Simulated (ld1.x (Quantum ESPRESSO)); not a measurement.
The numbers below are computed, except where a source is named.
**Pseudopotentials across the periodic table**

Generated with ld1.x 7.5 (TM, RRKJ, ultrasoft, PAW), atompaw 4.2 or ONCVPSP 4.0.1. The cutoff is in Ry: for ld1.x and atompaw files where the sum of valence levels is converged to 10 mRy in a Bessel basis, for ONCV files where the hardest occupied wave has 1 mHa per electron of residual kinetic energy. The error is the largest all-electron minus pseudo excitation energy over each file’s own test configurations (ionisations up to +4, promotions, holes and added fractions of an electron), all of which were solved. The labels leave out finer settings (local radius, basis sizes, second energies), which also bear on the numbers. Spin-polarised tests are not counted. The rows are a selection from randomly drawn settings: files with unsolved tests, undetermined cutoffs or missed reference levels are left out.

A true bound ghost makes a file unfit for plane-wave use even where its test errors are small: the radial tests pick states by their node count and pass the ghost by.

```csv
element,potential,cutoff (Ry),largest error (meV),bound ghosts
N,"PAW, LDA (PZ), scalar-relativistic, rc 1.15/1.90 (sp), local smoothed, core correction yes, reference 2s2 2p3",18,-32,none
Ti,"TM semilocal, LDA (PZ), scalar-relativistic, rc 3.20/4.00/1.95 (spd), local p, core correction yes, reference 3d2 4s2 4p0",55,-488,none
Pb,"ultrasoft, revPBE, scalar-relativistic, rc 2.15/2.40/1.35 (spd), local smoothed, core correction yes, reference 5d10 6s2 6p2",60,-103,none
Ra,"TM, LDA (PZ), scalar-relativistic, rc 4.05/3.95/3.15 (spd), local p, core correction yes, reference 6d0 7s1.5 7p0.5",6,-26,s
```

(1) Fill in the row for N: TM, PBE, scalar-relativistic, rc 0.75/1.90 (sp), local smoothed, core correction yes, reference 2s2 2p3.

(2) Fill in the row for Po: ultrasoft, PBE, scalar-relativistic, rc 1.90/2.70 (sp), local smoothed, core correction no, reference 6s2 6p3.5.

Results:

(1) cutoff 100 Ry, largest error +1427 meV, bound ghosts: none.

(2) cutoff 10 Ry, largest error +38 meV, bound ghosts: d.

Time and hardware: 6 timed runs behind this took 0.6 to 1.8 s of wall time each (median 1.5 s), on one thread (processor not recorded).
